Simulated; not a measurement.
`C#[C][GeH2][NH2]` → `C#C` + `[NH2][GeH]`  (germylene formation by 1,1-elimination)

Gas-phase electronic energies from the program, PBE0-D4/def2-TZVP geometries. CBS: MP2 limit from def2 TZ/QZ plus the TZ coupled-cluster correction, frozen cores. This one scheme is used for every species. Functionals use def2-TZVPP. B3LYP here is the variant with VWN-RPA as its local correlation; programs differ in this. For Ge outer-core shells are correlated without core-valence functions, which leaves a few kJ/mol of doubt a bond. Scalar relativity is left out up to krypton. One conformer a species, not always the lowest.

Task: Is it downhill or uphill in electronic energy at CCSD(T)/CBS, and by how much? (Best estimate.)

Result: The calculation gave: Uphill: ΔE = +24.6 kcal/mol.

Task: What do these levels give: revPBE-D4, PBE0-D4, B3LYP-D4, B3LYP, r2SCAN0, LC-ωPBE, MP2/def2-SVP, CCSD(T)/def2-SVP, MP2/def2-TZVPP, SCS-MP2/def2-TZVPP, CCSD/def2-TZVPP, MP2/def2-QZVPP? (An estimate is asked.)

Result: Computed: revPBE-D4 20.8, PBE0-D4 25.9, B3LYP-D4 20.0, B3LYP 17.5, r2SCAN0 27.4, LC-ωPBE 28.3, MP2/def2-SVP 27.7, CCSD(T)/def2-SVP 23.6, MP2/def2-TZVPP 30.8, SCS-MP2/def2-TZVPP 28.3, CCSD/def2-TZVPP 27.1, MP2/def2-QZVPP 28.9 kcal/mol.

Largest T1 diagnostic among the species: 0.015.

From r2SCAN to r2SCAN0 (25 % exact exchange), in def2-TZVPP and without D4, ΔE moves by +1.8 kcal/mol. Leaving LDA and LC-ωPBE aside and taking each functional with its dispersion term where it has one, the values, not all of them listed here, spread over 14.0 kcal/mol, from BLYP-D4 to PBE-QIDH. LDA lies +7.7 kcal/mol from PBE without D4. The D4 term adds +2.5 kcal/mol with B3LYP and +1.4 kcal/mol with PBE0; it sums over pairs of atoms, weighted by their polarisabilities, and B3LYP, whose exchange is more repulsive, gets the larger term.

Wall times of runs on species here (4 to 9 atoms): BLYP-D4/def2-TZVPP single point (3 runs), 0.35 to 2.2 s each; CCSD(T)/def2-SVP single point (3 runs), 0.25 to 6 s each; PBE0-D4/def2-TZVPP single point (3 runs), 0.4 to 3 s each; PBE0-D4/def2-TZVP relaxation (3 runs), 2.4 to 27 s each; PBE0-D4/def2-TZVP vibrational analysis (3 runs), 6 s to 2.3 min each; CCSD(T)/def2-QZVPP single point (2 runs), 10 to 65 s each. They ran on 2 threads of Arm Neoverse V2 (where recorded). Some hosts were shared, so the times are rough. The program was a development build.
